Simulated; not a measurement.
Reaction (formal exchange of groups at the Si–O bond): `[OH][AlH][CH2]O[SiH3]` + `C#CN` → `N[SiH3]` + `C#CO[CH2][AlH][OH]`

Computed with an electronic-structure code on PBE0-D4/def2-TZVP structures; ΔE is electronic, products minus reactants. CBS: MP2 limit from def2 TZ/QZ plus the TZ coupled-cluster correction, frozen cores. This one scheme is used for every species. DFT in def2-TZVPP. B3LYP here is the variant with VWN-RPA as its local correlation; programs differ in this. Each species was taken in one conformer, which may not be the lowest.

(1) Is it downhill or uphill in electronic energy at CCSD(T)/CBS, and by how much? (Best estimate.)

(2) What do these levels give: r2SCAN-D4, PBE0-D4, B3LYP-D4, ωB97X-V, PBE, r2SCAN, B3LYP, HF/def2-TZVPP, MP2/def2-TZVPP, SCS-MP2/def2-TZVPP, CCSD(T)/def2-TZVPP, CCSD/CBS(def2)? (Estimate.)

Largest T1 diagnostic among the species: 0.014.

Answers

(1) The calculation gave: Uphill: ΔE = +0.42 eV.

(2) Computed: r2SCAN-D4 0.37, PBE0-D4 0.40, B3LYP-D4 0.47, ωB97X-V 0.40, PBE 0.39, r2SCAN 0.37, B3LYP 0.48, HF/def2-TZVPP 0.49, MP2/def2-TZVPP 0.40, SCS-MP2/def2-TZVPP 0.42, CCSD(T)/def2-TZVPP 0.40, CCSD/CBS(def2) 0.46 eV.

In def2-TZVPP, CCSD(T) changes the Hartree–Fock value by −0.09 eV (the triples alone add −0.04 eV) and MP2 changes it by −0.08 eV.

Wall times of runs on species here (6 to 12 atoms): PBE0-D4/def2-TZVPP single point (4 runs), 0.6 to 2.9 s each; CCSD(T)/def2-TZVPP single point (4 runs), 3.3 s to 2.8 min each. They ran on 2 to 4 threads of AMD EPYC 7B13 or Arm Neoverse V2 (where recorded). Some hosts were shared with other jobs. The program was a development build.
